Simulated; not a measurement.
Gas-phase electronic energies from the program, PBE0-D4/def2-TZVP geometries. CBS: MP2 limit from def2 TZ/QZ plus the TZ coupled-cluster correction, frozen cores. DFT in def2-TZVPP. B3LYP here is the variant with VWN-RPA as its local correlation; programs differ in this. Each species was taken in one conformer, which may not be the lowest.

`CC1OC[SiH2]1` → `OC1([SiH3])CC1`  (isomerisation)

| level | ΔE (kJ/mol) | difference from CCSD(T)/CBS |
| --- | --- | --- |
| PBE-D4 | 1.5 | 2.7 |
| r2SCAN-D4 | -2.5 | -1.3 |
| PBE0-D4 | -2.5 | -1.3 |
| B3LYP-D4 | 1.8 | 3.0 |
| ωB97M-V | -1.9 | -0.7 |
| PBE | 1.7 | 2.9 |
| B3LYP | 2.1 | 3.3 |
| HF/def2-TZVPP | -6.8 | -5.6 |
| SCS-MP2/def2-TZVPP | -4.4 | -3.2 |
| CCSD(T)/def2-TZVPP | -2.0 | -0.8 |
| HF/def2-QZVPP | -6.5 | -5.3 |
| MP2/def2-QZVPP | -8.1 | -6.9 |
| SCS-MP2/def2-QZVPP | -3.9 | -2.7 |
| HF/CBS(def2) | -6.5 | -5.3 |
| MP2/CBS(def2) | -7.9 | -6.7 |
| CCSD/CBS(def2) | -2.4 | -1.2 |
| CCSD(T)/CBS | -1.2 | 0 |

Largest T1 diagnostic among the species: 0.012.

From PBE to PBE0 (25 % exact exchange), in def2-TZVPP and without D4, ΔE moves by −4.1 kJ/mol.

CCSD(T)/CBS has its own doubt, a few kJ/mol and more with outer-core shells, so smaller differences from it don't rank the levels.

Wall-clock times of runs on species here (13 atoms): PBE-D4/def2-TZVPP single point (2 runs), 1.8 to 2.9 s each; CCSD(T)/def2-TZVPP single point (2 runs), 1.8 to 3.2 min each. They ran on 4 threads of Arm Neoverse V1 or Intel Xeon Platinum 8488C. The hosts were shared with other jobs. The program was a development build.
